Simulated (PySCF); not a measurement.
Family: adamantane-like sesquioxide and sesquichalcogenide cages. All species are isolated molecules in the gas phase. Each species was relaxed from one start; no search for lower structures was made at this level. Multiplicities of some members were assumed. In the def2 sets, heavy atoms carry core potentials. All members: neutral, multiplicity 1. Level: ωB97X-D3(BJ)/def2-SVP // B3LYP-D3(BJ)/def2-SVP (PySCF). Delta-SCF ions had no search for a lower state.  The removal energy is E(N − 1 electrons) − E(N electrons) at the parent's geometry; ε(HOMO) is measured against the vacuum level.

| species | −ε(HOMO) (eV) | vertical ionisation energy (Delta-SCF) (eV) |
|---|---|---|
| Y4O6 | 8.32 | 7.98 |
| Sc4O6 | 8.86 | 8.61 |
| As4Se6 | 9.32 | 9.17 |
| Sb4S6 | 9.37 | withheld |
| Sb4O6 | 9.72 | 9.59 |
| P4O6 | 10.64 | 10.68 |
| Ga4O6 | 10.66 | 10.47 |

Problem. Fit vertical ionisation energy (Delta-SCF) = a + b·x to the 6 complete rows by least squares, with x = −ε(HOMO) in eV. Give a, b and the rms residual, and predict the withheld value.

Solution. Means of the 6 rows: x̄ = 9.5867, ȳ = 9.4167 eV. Σ(x − x̄)² = 4.4829 and Σ(x − x̄)(y − ȳ) = 4.9561, so b = 1.106 and a = ȳ − b·x̄ = -1.186 eV. The rms residual is 0.073 eV. At x = 9.37 the line gives 9.18 eV. The run for Sb4S6 gave 9.19 eV, so the line is off by 0.01 eV, within twice the rms residual.

Codes: PySCF.
